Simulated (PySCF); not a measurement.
Work out the structure from these simulated measurements.

Elements present: C, H and O. Monoisotopic mass: 132.1150 u.

| Item | Value |
| --- | --- |
| Rotational structure | rotational constants A, B, C: 2.186, 1.038, 0.915 GHz [GFN2-xTB] |
| 13C NMR | chemical shifts (computed TMS as zero) by class: 105.4 (1 C), 49.8 (2 C), 45.0 (1 C), 25.1 (1 C), 22.3 (1 C), 17.1 (1 C) ppm [GIAO PBE0/pcSseg-1] |
| NMR, other nuclei | isotropic shieldings of nuclei other than C and H, by class: 276 (2 O) ppm [GIAO PBE0/pcSseg-1] |
| Dipole | 0.30 D [PBE0/pcSseg-1] |
| 1H NMR | chemical shifts (computed TMS as zero) by class: 3.42 (6 H), 1.47 (2 H), 1.39 (2 H), 1.29 (3 H), 1.00 (3 H) ppm [GIAO PBE0/pcSseg-1] |

Electronic properties: PySCF, gas phase, density fitting. Levels stand in brackets. One conformer (not necessarily the lowest) at the GFN2-xTB geometry, without solvent, vibrations or thermal averaging. Each NMR value is the plain mean over a class of atoms that symmetry, rotation or inversion makes alike.

Task: Which formula fits the mass and the elements?

Result: C7H16O2 (calculated 132.1150). No other formula that holds each of these elements comes within 0.0003 u with a fitting electron parity and a possible valence count.

Task: What is the compound? Reason from the data.

Result: Numbering: `[CH3:1][CH2:2][CH2:3][C:4]([CH3:5])([O:6][CH3:7])[O:8][CH3:9]`. Its formula, C7H16O2, gives 0 degrees of unsaturation, so no ring and no π bond. 7 carbons fall into 6 classes; from least to most shielded: sp3 carbon bearing two oxygens [C4] (105.4 ppm), methoxy carbon [C7/C9] (49.8 ppm, 2 C), chain CH2 carbon [C3] (45.0 ppm), methyl carbon [C5] (25.1 ppm), chain CH2 carbon [C2] (22.3 ppm), methyl carbon [C1] (17.1 ppm). Hydrogen classes from least to most shielded: 6 H on 2 methoxy carbons, C7/C9 (3.42 ppm), 2 H on a chain CH2 carbon, C3 (1.47 ppm, a mean of values up to 0.5 ppm apart in this geometry), 2 H on a chain CH2 carbon, C2 (1.39 ppm), 3 H on a methyl carbon, C5 (1.29 ppm), 3 H on a methyl carbon, C1 (1.00 ppm). The other shieldings belong to: 276 ppm, ether oxygen [O6/O8]. The optimised geometry has point group C1 and is an asymmetric top. Structure: `CC(OC)(CCC)OC` (2,2-dimethoxypentane). Computed isomers that give other values at the same levels: `COC[C@H](O)C(C)(C)C` (13C chemical shifts (computed TMS as zero) by class: 80.6 (1 C), 78.5 (1 C), 61.4 (1 C), 37.6 (1 C), 28.1 (3 C) ppm). The assignments are read from this structure; whether some other isomer fits the data as well wasn't checked.

The values belong to the conformer `[CH3:1][CH2:2][CH2:3][C:4]([CH3:5])([O:6][CH3:7])[O:8][CH3:9]`: C1–C2–C3–C4 175°, C2–C3–C4–C5 56°, C3–C4–O6–C7 177°, C3–C4–O8–C9 57°.

Of two timed runs behind this (PBE0/pcSseg-1 NMR shielding; inputs of 25 atoms), the shorter took 41 s of wall time and the longer 98 s, on one thread (processor not recorded).
